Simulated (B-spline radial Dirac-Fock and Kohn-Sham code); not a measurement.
**The K-LL Auger spectrum of Pa³⁺**

System: Pa³⁺ in the configuration [Rn] 5f2, inside a Watson sphere of charge -3 and radius 2 Å (a model of the Madelung potential; inside it an electron's potential energy is raised by 21.6 eV).

These are calculated numbers from a B-spline atomic structure program; the model is ΔSCF Dirac-Fock with Breit, self-energy and vacuum polarisation, finite nucleus, configuration average. The two-hole levels come from diagonalising the Coulomb interaction among the jj configurations; intensities are independent-particle Coulomb rates. Kinetic energies are from the vacuum level. The model has no electron correlation. Open outer shells are spectators and are not coupled to the holes. The rates lack the Breit term, which in heavy atoms raises K-L1L1 and K-L1L2. Labels follow the leading weight; the literature often keeps the label of the LS limit.

```tsv
kinetic energy (eV)	J	leading jj holes (weight)	leading LS term (weight)	intensity (%)
70037.4	0	L1L1 (1.00)	¹S0 (1.00)	15.5
70839.6	1	L1L2 (1.00)	³P1 (0.65)	22.0
70893.3	0	L1L2 (1.00)	³P0 (1.00)	3.9
71546.1	0	L2L2 (1.00)	³P0 (0.66)	2.4
74405.2	1	L1L3 (1.00)	¹P1 (0.65)	10.9
74512.8	2	L1L3 (1.00)	³P2 (1.00)	3.2
75198.8	2	L2L3 (1.00)	¹D2 (0.67)	31.8
75230.6	1	L2L3 (1.00)	³P1 (1.00)	0.2
78763.6	0	L3L3 (1.00)	¹S0 (0.66)	1.0
78828.6	2	L3L3 (1.00)	³P2 (0.67)	9.2
```

The strongest line, by its leading LS label ¹D2, lies at 75198.8 eV. The mean weight of the leading component is 1.00 in jj and 0.80 in LS coupling, so jj labels describe these levels better.
